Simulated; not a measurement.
Results of a calculation; reference values are marked as such.
Bh+, configuration [Rn] 5f14 6d4 7s2. Level of theory: Dirac Kohn-Sham, BLYP, spin-unpolarised, spherical densities, point nucleus; open shells fill j = l - 1/2 first (a radial shooting solver on a logarithmic mesh with Libxc functionals).

Unscreened Slater integrals over Kohn-Sham orbitals (hartree). Large and small components are both included. Empty in this configuration: 6d5/2.

F0(6d3/2,6d3/2): 0.45314
F2(6d3/2,6d3/2): 0.23722
F0(6d3/2,7s1/2): 0.37192
G2(6d3/2,7s1/2): 0.13305
F0(6d3/2,5f7/2): 0.57159
F2(6d3/2,5f7/2): 0.17075
G3(6d3/2,5f7/2): 0.059523
G5(6d3/2,5f7/2): 0.046379
F0(6d3/2,5f5/2): 0.57338
F2(6d3/2,5f5/2): 0.16641
G1(6d3/2,5f5/2): 0.066240
G3(6d3/2,5f5/2): 0.055358
F0(6d3/2,6d5/2): 0.43607
F2(6d3/2,6d5/2): 0.22695
G2(6d3/2,6d5/2): 0.22593
G4(6d3/2,6d5/2): 0.14931
F0(7s1/2,7s1/2): 0.33145
F0(7s1/2,5f7/2): 0.42235
G3(7s1/2,5f7/2): 0.019115
F0(7s1/2,5f5/2): 0.42319
G3(7s1/2,5f5/2): 0.018335
F0(7s1/2,6d5/2): 0.36356
G2(7s1/2,6d5/2): 0.14557
F0(5f7/2,5f7/2): 1.0722
F2(5f7/2,5f7/2): 0.54044
F4(5f7/2,5f7/2): 0.35731
F6(5f7/2,5f7/2): 0.26426
F0(5f7/2,5f5/2): 1.0862
F2(5f7/2,5f5/2): 0.54742
F4(5f7/2,5f5/2): 0.36206
G2(5f7/2,5f5/2): 0.54606
G4(5f7/2,5f5/2): 0.36131
G6(5f7/2,5f5/2): 0.26732
F0(5f7/2,6d5/2): 0.53611
F2(5f7/2,6d5/2): 0.14849
F4(5f7/2,6d5/2): 0.072330
G1(5f7/2,6d5/2): 0.056560
G3(5f7/2,6d5/2): 0.047637
G5(5f7/2,6d5/2): 0.037446
F0(5f5/2,5f5/2): 1.1007
F2(5f5/2,5f5/2): 0.55521
F4(5f5/2,5f5/2): 0.36749
F0(5f5/2,6d5/2): 0.53760
F2(5f5/2,6d5/2): 0.14448
F4(5f5/2,6d5/2): 0.069318
G1(5f5/2,6d5/2): 0.051270
G3(5f5/2,6d5/2): 0.044191
G5(5f5/2,6d5/2): 0.035003
F0(6d5/2,6d5/2): 0.42096
F2(6d5/2,6d5/2): 0.21944
F4(6d5/2,6d5/2): 0.14472

Cost: the calculation behind this took 0.32 s on one thread (processor not recorded).
